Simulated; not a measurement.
Stepwise reaction of `C#[C][Zr]([F])([Cl])[Cl]` with water, as a gas-phase model of exchange steps in deposition or etching. ΔE in kJ/mol; ΔG adds harmonic PBE0-D4 terms to CCSD(T)/CBS, at 1 bar.

Isolated molecules relaxed with PBE0-D4/def2-TZVP; ΔE leaves out vibrations. CBS: MP2 limit from def2 TZ/QZ plus the TZ coupled-cluster correction, frozen cores. This one scheme is used for every species. DFT in def2-TZVPP. B3LYP here is the variant with VWN-RPA as its local correlation; programs differ in this. def2 core potentials past Kr. For Zr outer-core shells are correlated without core-valence functions, which leaves a few kJ/mol of doubt a bond. Each species was taken in one conformer, which may not be the lowest.

```json
{"step": "2", "reaction": "`C#[C][Zr]([OH])([F])[Cl]` + H₂O → `C#[C][Zr]([OH])([OH])[F]` + HCl", "PBE-D4": "32.1", "B3LYP-D4": "29.6", "ωB97M-V": "27.8", "CCSD(T)/CBS": "31.9", "ΔG(400 K)": "22.5"}
```

Q: Give the row of step 1, `C#[C][Zr]([F])([Cl])[Cl]` + H₂O → `C#[C][Zr]([OH])([F])[Cl]` + HCl. (Estimate.)

A: Computed: 
| step | reaction | PBE-D4 | B3LYP-D4 | ωB97M-V | CCSD(T)/CBS | ΔG(400 K) |
| --- | --- | --- | --- | --- | --- | --- |
| 1 | `C#[C][Zr]([F])([Cl])[Cl]` + H₂O → `C#[C][Zr]([OH])([F])[Cl]` + HCl | 24.1 | 20.9 | 17.7 | 23.4 | 14.0 |

Q: By hand: ΔE of the 2 steps together at CCSD(T)/CBS.

A: (23.4) + (31.9) = 55.3 kJ/mol, or 27.6 kJ/mol a step.

In ΔE each step is higher than the one before. All are uphill at CCSD(T)/CBS. ΔG lies between 14.0 and 22.5 kJ/mol a step. PBE-D4 differs from CCSD(T)/CBS by 0.2 to 0.7 kJ/mol a step. Isolated molecules leave out the surface, adducts and barriers. Largest T1 diagnostic: 0.017.

Wall times of runs on species here (2 to 9 atoms): PBE-D4/def2-TZVPP single point (5 runs), 0.25 to 3.3 s each; PBE0-D4/def2-TZVPP single point (5 runs), 0.2 to 4.4 s each; B97M-V/def2-TZVPP single point (5 runs), 0.55 to 13 s each; wB97M-V/def2-TZVPP single point (5 runs), 0.55 to 16 s each; PBE0-D4/def2-TZVP vibrational analysis (5 runs), 0.8 s to 2.8 min each; CCSD(T)/def2-TZVPP single point (5 runs), 0.25 s to 6.7 min each. They ran on 2 to 4 threads of Arm Neoverse V1 (where recorded). Some hosts were shared, and the program was a development build.
